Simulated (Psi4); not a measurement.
CH₆BF₂N (SMILES CB(F)F.N), singlet, at a GFN2-xTB geometry; DLPNO-MP2/def2-SVP in Psi4.

The Psi4 input:
```
memory 2 GB

molecule {
0 1
B    -0.03251853    0.08231065    0.18774247
F     1.16854393    0.01679905    0.84933792
F    -0.96551246   -0.71432893    0.80360592
C    -0.52133673    1.53837521   -0.28467880
H    -0.73956551    2.15673066    0.58127857
H    -1.42929927    1.48768985   -0.87980199
H     0.24015455    2.05427598   -0.86361097
N     0.31796319   -0.84945569   -1.22069848
H    -0.51029628   -0.92733916   -1.80062719
H     0.59027145   -1.76410322   -0.87073889
H     1.08632273   -0.42509972   -1.72874421
}

set {
  basis def2-svp
  freeze_core true
}

energy('dlpno-mp2')
print_variables()
```

The log (banner, timings and long lists left out):

```
    SCF Algorithm Type (re)set to DF.

   => Loading Basis Set <=

    Name: DEF2-SVP
    Role: ORBITAL
    Keyword: BASIS

         ---------------------------------------------------------
                                   SCF
               by Justin Turney, Rob Parrish, Andy Simmonett
                          and Daniel G. A. Smith
                              RHF Reference
         ---------------------------------------------------------

  ==> Geometry <==

    Molecular point group: c1
    Full point group: C1

    Geometry (in Angstrom), charge = 0, multiplicity = 1:

       Center              X                  Y                   Z               Mass
    ------------   -----------------  -----------------  -----------------  -----------------
         B           -0.043958877782     0.121516803892     0.097005829246    11.009305360000
         F            1.157103582218     0.056005203892     0.758601279246    18.998403162730
         F           -0.976952807782    -0.675122776108     0.712869279246    18.998403162730
         C           -0.532777077782     1.577581363892    -0.375415440754    12.000000000000
         H           -0.751005857782     2.195936813892     0.490541929246     1.007825032230
         H           -1.440739617782     1.526896003892    -0.970538630754     1.007825032230
         H            0.228714202218     2.093482133892    -0.954347610754     1.007825032230
         N            0.306522842218    -0.810249536108    -1.311435120754    14.003074004430
         H           -0.521736627782    -0.888133006108    -1.891363830754     1.007825032230
         H            0.578831102218    -1.724897066108    -0.961475530754     1.007825032230
         H            1.074882382218    -0.385893566108    -1.819480850754     1.007825032230

  Running in c1 symmetry.

  Rotational constants: A =      0.15669  B =      0.14469  C =      0.13884 [cm^-1]
  Rotational constants: A =   4697.32482  B =   4337.58157  C =   4162.18115 [MHz]
  Nuclear repulsion =  189.181340944478961

  Charge       = 0
  Multiplicity = 1
  Electrons    = 42
  Nalpha       = 21
  Nbeta        = 21

  ==> Algorithm <==

  SCF Algorithm Type is DF.
  DIIS enabled.
  MOM disabled.
  Fractional occupation disabled.
  Guess Type is SAD.
  Energy threshold   = 1.00e-08
  Density threshold  = 1.00e-08
  Integral threshold = 1.00e-12

  ==> Primary Basis <==

  Basis Set: DEF2-SVP
    Blend: DEF2-SVP
    Number of shells: 48
    Number of basis functions: 100
    Number of Cartesian functions: 105
    Spherical Harmonics?: true
    Max angular momentum: 2

   => Loading Basis Set <=

    Name: (DEF2-SVP AUX)
    Role: JKFIT
    Keyword: DF_BASIS_SCF

  ==> Integral Setup <==

  SCF_SUBTYPE=INCORE selected. In-core MEM_DF algorithm will be used.
  Using in-core AOs.

  ==> MemDFJK: Density-Fitted J/K Matrices <==

    J tasked:                   Yes
    K tasked:                   Yes
    wK tasked:                   No
    Algorithm:                 Core
    Schwarz Cutoff:           1E-12
    Mask sparsity (%):       0.3600
    Fitting Condition:        1E-10

   => Auxiliary Basis Set <=

  Basis Set: (DEF2-SVP AUX)
    Blend: DEF2-UNIVERSAL-JKFIT
    Number of shells: 161
    Number of basis functions: 489
    Number of Cartesian functions: 577
    Spherical Harmonics?: true
    Max angular momentum: 4

  Minimum eigenvalue in the overlap matrix is 6.3072918453E-03.
  Reciprocal condition number of the overlap matrix is 1.0777514159E-03.
    Using symmetric orthogonalization.

  ==> Pre-Iterations <==

  SCF Guess: Superposition of Atomic Densities via on-the-fly atomic UHF (no occupation information).

   -------------------------
    Irrep   Nso     Nmo
   -------------------------
     A        100     100
   -------------------------
    Total     100     100
   -------------------------

  ==> Iterations <==

                           Total Energy        Delta E     RMS |[F,P]|

[...]
  @DF-RHF Final Energy:  -319.28294802672337
    Total Energy =                       -319.2829480267233748
[...]
    @Boys   95   1.4577412191332687E+02   6.128383E-11
    @Boys   96   1.4577412191881933E+02   3.767793E-11
    @Boys   97   1.4577412192372873E+02   3.367810E-11
    @Boys   98   1.4577412192822129E+02   3.081866E-11
    @Boys   99   1.4577412193371310E+02   3.767344E-11
    @Boys  100   1.4577412193748481E+02   2.587361E-11
    @Boys  101   1.4577412194133296E+02   2.639808E-11
    @Boys  102   1.4577412194409030E+02   1.891510E-11
    @Boys  103   1.4577412194656091E+02   1.694823E-11
    @Boys  104   1.4577412194894401E+02   1.634792E-11
    @Boys  105   1.4577412195094536E+02   1.372907E-11
    @Boys  106   1.4577412195278853E+02   1.264406E-11
    @Boys  107   1.4577412195398747E+02   8.224652E-12
    @Boys  108   1.4577412195518781E+02   8.234205E-12
    @Boys  109   1.4577412195641830E+02   8.441069E-12
    @Boys  110   1.4577412195718836E+02   5.282541E-12
    @Boys  111   1.4577412195774752E+02   3.835857E-12
    @Boys  112   1.4577412195830243E+02   3.806612E-12
    @Boys  113   1.4577412195866677E+02   2.499332E-12
    @Boys  114   1.4577412195902036E+02   2.425633E-12
    @Boys  115   1.4577412195948693E+02   3.200642E-12
    @Boys  116   1.4577412195979318E+02   2.100811E-12
    @Boys  117   1.4577412196005201E+02   1.775600E-12
    @Boys  118   1.4577412196027754E+02   1.547094E-12
    @Boys  119   1.4577412196045782E+02   1.236700E-12
    @Boys  120   1.4577412196065117E+02   1.326387E-12
    @Boys  121   1.4577412196078902E+02   9.456088E-13

    Boys Localizer converged.

  ==> Forming Local MO Domains <==

    Auxiliary BFs per Local MO:
      Average =  175 AUX BFs (4 atoms)
      Min     =   90 AUX BFs (2 atoms)
      Max     =  296 AUX BFs (9 atoms)

    Projected AOs per Local MO:
      Average =   97 PAOs (10 atoms)
      Min     =   90 PAOs (9 atoms)
      Max     =  100 PAOs (11 atoms)

    Local MOs per Local MO:
      Average =   16 LMOs
      Min     =   16 LMOs
      Max     =   16 LMOs

    Screened 0 of 256 LMO pairs (0.00 %)
             0 pairs met overlap criteria
             16 pairs met energy criteria

    Screened LMO pair energy =  0.000000000000

  ==> Merging LMO Domains into LMO Pair Domains <==

    Auxiliary BFs per Local MO pair:
      Average =  246 AUX BFs (7 atoms)
      Min     =   90 AUX BFs (2 atoms)
      Max     =  324 AUX BFs (11 atoms)

    Local MOs per Local MO pair:
      Average =   16 LMOs
      Min     =   16 LMOs
      Max     =   16 LMOs

    Projected AOs per Local MO pair:
      Average =   99 PAOs (10 atoms)
      Min     =   90 PAOs (9 atoms)
      Max     =  100 PAOs (11 atoms)

    Coefficient sparsity in AO -> LMO transform:   0.00 %
    Coefficient sparsity in AO -> PAO transform:   0.00 %
    Coefficient sparsity in combined transforms:   0.00 %

    Storing transformed LMO/PAO integrals in sparse format.

  ==> Transforming 3-Index Integrals to LMO/PAO basis <==

  ==> Forming Pair Natural Orbitals <==

    Natural Orbitals per Local MO pair:
      Avg:  28 NOs
      Min:  20 NOs
      Max:  51 NOs

    PNO truncation energy = -0.000058901921

  ==> Local MP2 <==

    E_CONVERGENCE = 1.00e-06
    R_CONVERGENCE = 1.00e-06

                     Corr. Energy    Delta E     Max R
  @LMP2 iter   0:  -0.780378805582 -7.804e-01  9.920e-04
  @LMP2 iter   1:  -0.787734996921 -7.356e-03  2.832e-04
  @LMP2 iter   2:  -0.787964492537 -2.295e-04  5.160e-05
  @LMP2 iter   3:  -0.787978255836 -1.376e-05  1.207e-05
  @LMP2 iter   4:  -0.787978714183 -4.583e-07  1.312e-06
  @LMP2 iter   5:  -0.787978724144 -9.961e-09  2.562e-07

  Total DLPNO-MP2 Correlation Energy:  -0.788037626065
    MP2 Correlation Energy:            -0.787978724144
    LMO Truncation Correction:          0.000000000000
    PNO Truncation Correction:         -0.000058901921

  Variable Map:
  ----------------------------------------------------------------------------
[...]
  Array Variable Map:
  ----------------------------------------------------------------------------
[...]
[...]
```
